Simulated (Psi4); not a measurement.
C$_{3}$H$_{12}$AlN, charge +1, doublet, geometry from GFN2-xTB (such geometries of metal compounds can be far from the true shape) (a state made from the parent by changing its charge; the spin is typed, not shown lowest); B3LYP5/6-31G* (Psi4).

Here is a job for Psi4.
```
memory 2 GB

molecule {
1 2
Al    0.71248007    1.09016912    0.91644691
H     2.25969373    0.82567923    0.69263644
H     0.18420506    2.47416830    0.33101373
H     0.20126794    0.75331462    2.37901565
C     0.26072494    0.00591586   -1.57664093
N    -0.16411570   -0.30628281   -0.21346564
C    -1.59599639   -0.05935777   -0.05550945
C     0.19271918   -1.67193856    0.16349166
H    -0.30176675   -0.56899093   -2.31660251
H     1.32460460   -0.21096976   -1.69326515
H     0.10069949    1.07303420   -1.77269646
H    -1.90952416   -0.32466659    0.95631666
H    -2.18661000   -0.63525319   -0.77243197
H    -1.80159568    1.00615841   -0.21422831
H    -0.30454576   -2.40619877   -0.47498717
H     1.27265874   -1.80702686    0.07768064
H    -0.09720463   -1.85518484    1.19995045
}

set {
  basis 6-31g*
  reference uks
}

energy('b3lyp5')
print_variables()
```

Problem. What does Psi4 print? Leave out banner, timings and long lists.

Solution. 
```
   => Loading Basis Set <=

    Name: 6-31G*
    Role: ORBITAL
    Keyword: BASIS

         ---------------------------------------------------------
                                   SCF
               by Justin Turney, Rob Parrish, Andy Simmonett
                          and Daniel G. A. Smith
                              UKS Reference
         ---------------------------------------------------------

  ==> Geometry <==

    Molecular point group: c1
    Full point group: C1

    Geometry (in Angstrom), charge = 1, multiplicity = 2:

       Center              X                  Y                   Z               Mass
    ------------   -----------------  -----------------  -----------------  -----------------
         AL           0.690621884059     1.059500408808     0.888450368179    26.981538530000
         H            2.237835544059     0.795010518808     0.664639898179     1.007825032230
         H            0.162346874059     2.443499588808     0.303017188179     1.007825032230
         H            0.179409754059     0.722645908808     2.351019108179     1.007825032230
         C            0.238866754059    -0.024752851192    -1.604637471821    12.000000000000
         N           -0.185973885941    -0.336951521192    -0.241462181821    14.003074004430
         C           -1.617854575941    -0.090026481192    -0.083505991821    12.000000000000
         C            0.170860994059    -1.702607271192     0.135495118179    12.000000000000
         H           -0.323624935941    -0.599659641192    -2.344599051821     1.007825032230
         H            1.302746414059    -0.241638471192    -1.721261691821     1.007825032230
         H            0.078841304059     1.042365488808    -1.800693001821     1.007825032230
         H           -1.931382345941    -0.355335301192     0.928320118179     1.007825032230
         H           -2.208468185941    -0.665921901192    -0.800428511821     1.007825032230
         H           -1.823453865941     0.975489698808    -0.242224851821     1.007825032230
         H           -0.326403945941    -2.436867481192    -0.502983711821     1.007825032230
         H            1.250800554059    -1.837695571192     0.049684098179     1.007825032230
         H           -0.119062815941    -1.885853551192     1.171953908179     1.007825032230

  Running in c1 symmetry.

  Rotational constants: A =      0.15375  B =      0.09588  C =      0.09565 [cm^-1]
  Rotational constants: A =   4609.33466  B =   2874.45612  C =   2867.36657 [MHz]
  Nuclear repulsion =  255.783086632723780

  Charge       = 1
  Multiplicity = 2
  Electrons    = 49
  Nalpha       = 25
  Nbeta        = 24

  ==> Algorithm <==

  SCF Algorithm Type is DF.
  DIIS enabled.
  MOM disabled.
  Fractional occupation disabled.
  Guess Type is SAD.
  Energy threshold   = 1.00e-06
  Density threshold  = 1.00e-06
  Integral threshold = 1.00e-12

  ==> Primary Basis <==

  Basis Set: 6-31G*
    Blend: 6-31G*
    Number of shells: 56
    Number of basis functions: 103
    Number of Cartesian functions: 103
    Spherical Harmonics?: false
    Max angular momentum: 2

  ==> DFT Potential <==

   => LibXC <=

    Version 7.1.2
    S. Lehtola, C. Steigemann, M. J. T. Oliveira, and M. A. L. Marques,  SoftwareX 7, 1–5 (2018) (10.1016/j.softx.2017.11.002)

   => Composite Functional: B3LYP5 <=

    B3LYP5 Hyb-GGA Exchange-Correlation Functional

    P. J. Stephens, F. J. Devlin, C. F. Chabalowski, and M. J. Frisch,  J. Phys. Chem. 98, 11623 (1994) (10.1021/j100096a001)

    Deriv               =              1
    GGA                 =           TRUE
    Meta                =          FALSE

    Exchange Hybrid     =           TRUE
    MP2 Hybrid          =          FALSE

   => Exchange Functionals <=

    0.0800   Slater exchange
    0.7200         Becke 88

   => Exact (HF) Exchange <=

    0.2000               HF

   => Correlation Functionals <=

    0.1900   Vosko, Wilk & Nusair (VWN5)
    0.8100   Lee, Yang & Parr

[...]

   -------------------------
    Irrep   Nso     Nmo
   -------------------------
     A        103     103
   -------------------------
    Total     103     103
   -------------------------

  ==> Iterations <==

                           Total Energy        Delta E     RMS |[F,P]|

   @DF-UKS iter SAD:  -417.89697691381616   -4.17897e+02   0.00000e+00
   @DF-UKS iter   1:  -417.93261192180285   -3.56350e-02   6.85334e-03 ADIIS/DIIS
   @DF-UKS iter   2:  -417.51952191044842    4.13090e-01   1.03155e-02 ADIIS/DIIS
   @DF-UKS iter   3:  -418.15278220469219   -6.33260e-01   2.91417e-03 ADIIS/DIIS
   @DF-UKS iter   4:  -418.19261181263556   -3.98296e-02   5.84376e-04 ADIIS/DIIS
   @DF-UKS iter   5:  -418.19537283684775   -2.76102e-03   1.94270e-04 ADIIS/DIIS
   @DF-UKS iter   6:  -418.19558470298097   -2.11866e-04   5.11154e-05 DIIS
   @DF-UKS iter   7:  -418.19560519053954   -2.04876e-05   1.61593e-05 DIIS
   @DF-UKS iter   8:  -418.19560871704323   -3.52650e-06   8.35992e-06 DIIS
   @DF-UKS iter   9:  -418.19560921567739   -4.98634e-07   3.13859e-06 DIIS
   @DF-UKS iter  10:  -418.19560931979890   -1.04122e-07   1.31663e-06 DIIS
   @DF-UKS iter  11:  -418.19560933875027   -1.89514e-08   4.84747e-07 DIIS
  Energy and wave function converged.

  ==> Post-Iterations <==

   Electrons on quadrature grid:
      Nalpha   =   25.0000441230 ; deviation = 4.412e-05
      Nbeta    =   24.0000667059 ; deviation = 6.671e-05
      Ntotal   =   49.0001108289 ; deviation = 1.108e-04

   @Spin Contamination Metric:   9.616169801E-03
   @S^2 Expected:                7.500000000E-01
   @S^2 Observed:                7.596161698E-01
   @S   Expected:                5.000000000E-01
   @S   Observed:                5.000000000E-01

    Orbital Energies [Eh]
    ---------------------

    Alpha Occupied:

[...]
      25A     -0.498597

    Alpha Virtual:

[...]
    Beta Occupied:

[...]
    Beta Virtual:

[...]
     103A      4.202557

    Final Occupation by Irrep:
              A
    DOCC [    24 ]
    SOCC [     1 ]
    NA   [    25 ]
    NB   [    24 ]

  @DF-UKS Final Energy:  -418.19560933875027

   => Energetics <=

    Nuclear Repulsion Energy =            255.7830866327237800
    One-Electron Energy =               -1070.1661007728052937
    Two-Electron Energy =                 433.2318297452098363
    DFT Exchange-Correlation Energy =     -37.0444249438785960
    Empirical Dispersion Energy =           0.0000000000000000
    VV10 Nonlocal Energy =                  0.0000000000000000
    Total Energy =                       -418.1956093387502733

  UHF NO Occupations:
  HONO-2 :   23  A 1.9985474
  HONO-1 :   24  A 1.9967909
  HONO-0 :   25  A 1.0000000
  LUNO+0 :   26  A 0.0032091
  LUNO+1 :   27  A 0.0014526
  LUNO+2 :   28  A 0.0001325
  LUNO+3 :   29  A 0.0000093

Computation Completed

Properties will be evaluated at   0.000000,   0.000000,   0.000000 [a0]

Properties computed using the SCF density matrix

 Multipole Moments:

 ------------------------------------------------------------------------------------
     Multipole            Electronic (a.u.)      Nuclear  (a.u.)        Total (a.u.)
 ------------------------------------------------------------------------------------

 L = 1.  Multiply by 2.5417464519 to convert [e a0] to [Debye]
 Dipole X            :          1.8843165           -2.0652993           -0.1809829
 Dipole Y            :          3.0721000           -2.8977734            0.1743266
 Dipole Z            :          2.4318594           -2.6452898           -0.2134304
 Magnitude           :                                                    0.3296924

 ------------------------------------------------------------------------------------

  Variable Map:
  ----------------------------------------------------------------------------
[...]
  Array Variable Map:
  ----------------------------------------------------------------------------
[...]
[...]
```
